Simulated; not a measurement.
All-electron atom: W3+ in [Xe] 4f14 5d1 6p2 (not the ground configuration). Calculated with a radial shooting solver on a logarithmic mesh with Libxc functionals: Dirac Kohn-Sham, BP86, spin-unpolarised, spherical densities, finite nucleus; open shells fill j = l - 1/2 first; Fermi nuclear charge, rms radius 5.3658 fm.

Unscreened Slater integrals over Kohn-Sham orbitals (cm^-1). Large and small components are both included. Empty in this configuration: 5d5/2.

\begin{tabular}{lr}
integral & value \\ \hline
F0(6p1/2,6p1/2) & 69431 \\
F0(6p1/2,5d3/2) & 82235 \\
G1(6p1/2,5d3/2) & 16116 \\
F0(6p1/2,4f7/2) & 91405 \\
G4(6p1/2,4f7/2) & 3074.1 \\
F0(6p1/2,4f5/2) & 91486 \\
G2(6p1/2,4f5/2) & 3295.2 \\
F0(6p1/2,5d5/2) & 81867 \\
G3(6p1/2,5d5/2) & 13943 \\
F0(5d3/2,5d3/2) & 121030 \\
F2(5d3/2,5d3/2) & 63777 \\
F0(5d3/2,4f7/2) & 154330 \\
F2(5d3/2,4f7/2) & 38518 \\
G3(5d3/2,4f7/2) & 13434 \\
G5(5d3/2,4f7/2) & 10481 \\
F0(5d3/2,4f5/2) & 154580 \\
F2(5d3/2,4f5/2) & 37981 \\
G1(5d3/2,4f5/2) & 14826 \\
G3(5d3/2,4f5/2) & 13051 \\
F0(5d3/2,5d5/2) & 119560 \\
F2(5d3/2,5d5/2) & 62986 \\
G2(5d3/2,5d5/2) & 62929 \\
G4(5d3/2,5d5/2) & 41900 \\
F0(4f7/2,4f7/2) & 332630 \\
F2(4f7/2,4f7/2) & 160690 \\
F4(4f7/2,4f7/2) & 101350 \\
F6(4f7/2,4f7/2) & 73064 \\
F0(4f7/2,4f5/2) & 335080 \\
F2(4f7/2,4f5/2) & 161900 \\
F4(4f7/2,4f5/2) & 102120 \\
G2(4f7/2,4f5/2) & 161280 \\
G4(4f7/2,4f5/2) & 101740 \\
G6(4f7/2,4f5/2) & 73357 \\
F0(4f7/2,5d5/2) & 151020 \\
F2(4f7/2,5d5/2) & 36757 \\
F4(4f7/2,5d5/2) & 17571 \\
G1(4f7/2,5d5/2) & 14222 \\
G3(4f7/2,5d5/2) & 12559 \\
G5(4f7/2,5d5/2) & 9831.2 \\
F0(4f5/2,4f5/2) & 337570 \\
F2(4f5/2,4f5/2) & 163170 \\
F4(4f5/2,4f5/2) & 102930 \\
F0(4f5/2,5d5/2) & 151260 \\
F2(4f5/2,5d5/2) & 36238 \\
F4(4f5/2,5d5/2) & 17212 \\
G1(4f5/2,5d5/2) & 13664 \\
G3(4f5/2,5d5/2) & 12172 \\
G5(4f5/2,5d5/2) & 9550.6 \\
F0(5d5/2,5d5/2) & 118160 \\
F2(5d5/2,5d5/2) & 62294 \\
F4(5d5/2,5d5/2) & 41473 \\
\end{tabular}

Timing: the calculation behind this took 0.2 s of wall time on one thread (processor not recorded).
